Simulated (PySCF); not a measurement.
From computed data to an observable: chemical shift, span and skew from a shielding tensor

Ga(H)(F)2(AsH3) (AsF2GaH4), SMILES [AsH3].[GaH]([F])[F] (of its parts, which are bonded in the computed structure), neutral, multiplicity 1. Atoms are numbered in the order given.

```xyz
8

Ga    -1.1119     0.3348     0.0000
H     -1.4777     1.8432     0.0000
F     -1.2530    -0.6532     1.4627
F     -1.2530    -0.6532    -1.4627
As     1.5651     0.0042     0.0000
H      2.4667     0.4308    -1.1405
H      1.9182    -1.4656     0.0000
H      2.4667     0.4308     1.1405
```
Charge 0, spin multiplicity 1.

The structure is a stationary point at B3LYP-D3(BJ)/def2-SVP. The structure was generated by enumeration; whether it is a known compound was not checked.

GIAO shieldings from PBE/pcSseg-1 run with PySCF, non-relativistic, no solvent. The symmetric part of the tensor of F3 has the principal values 233.2, 315.2, 361.7 ppm. The same nucleus in CFCl3 has σ = 133.6 ppm at this level (PySCF, at its B3LYP-D3(BJ)/def2-TZVP geometry).

**Question.** Work out the isotropic shielding, the ¹⁹F shift against CFCl3, the span and the skew.

**Answer.** 
σ(iso) = (σ11 + σ22 + σ33)/3 = 303.4 ppm. δ = σ(ref) − σ(iso) = 133.6 − (303.4) = -169.8 ppm.
Span Ω = σ33 − σ11 = 128.5 ppm. Skew κ = 3(σ(iso) − σ22)/Ω = -0.28. Tumbling in solution averages the tensor to δ; in a static solid the shielding alone would spread this spin-1/2 line over Ω.
